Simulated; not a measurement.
Values are calculated unless marked as measured or tabulated.
Question: Excited configurations of Es2+: one electron is placed in a higher orbital outside [Rn] 5f10. The ground configuration is [Rn] 5f11. Level of theory: scalar-relativistic Kohn-Sham, PBEsol, spin-unpolarised, spherical densities, finite nucleus; Fermi nuclear charge, rms radius 5.85 fm (estimated from 0.836 A^(1/3) + 0.57 fm) (a radial shooting solver on a logarithmic mesh with Libxc functionals). Excitation = E - E(ground); binding = E(ion) - E, where the ion is the core of charge +3; n* = 3/sqrt(2 binding) in atomic units, and the quantum defect is n - n*.

| outer orbital | excitation (eV) | binding (eV) | n* | quantum defect | eigenvalue (eV) | <r> (bohr) |
|---|---|---|---|---|---|---|
| 6f | 18.624 | 7.765 | 3.971 | 2.029 | -6.187 | 5.879 |
| 7s | 5.733 | 20.655 | 2.435 | 4.565 | -17.323 | 3.131 |
| 7p | 11.814 | 14.574 | 2.899 | 4.101 | -12.195 | 4.076 |
| 7d | 17.173 | 9.216 | 3.645 | 3.355 | -7.686 | 5.918 |
| 7f | 21.218 | 5.171 | 4.866 | 2.134 | -4.276 | 10.08 |

Estimate the row for 6d.

Answer: excitation (eV) 7.496; binding (eV) 18.893; n* 2.546; quantum defect 3.454; eigenvalue (eV) -14.554; <r> (bohr) 2.522. The Delta-SCF ionisation energy is 26.389 eV (NIST Atomic Spectra Database: 22.7 eV, semi-empirical). Self-interaction in the functional shifts the binding energies and quantum defects, so they are the method's values and not measured ones. Spin polarisation and multiplet splitting are left out, so open shells lie too high by an amount that depends on their filling. Spin-orbit splitting is averaged out at the scalar-relativistic level.

Beside tabulated values, note that spin-unpolarised runs miss the spin-polarisation part of the exchange energy of open shells, and scalar-relativistic runs lack spin-orbit coupling.

Time and hardware: 8 timed runs behind this needed 0.17 to 0.18 s of wall time each (median 0.18 s), on one thread (processor not recorded).
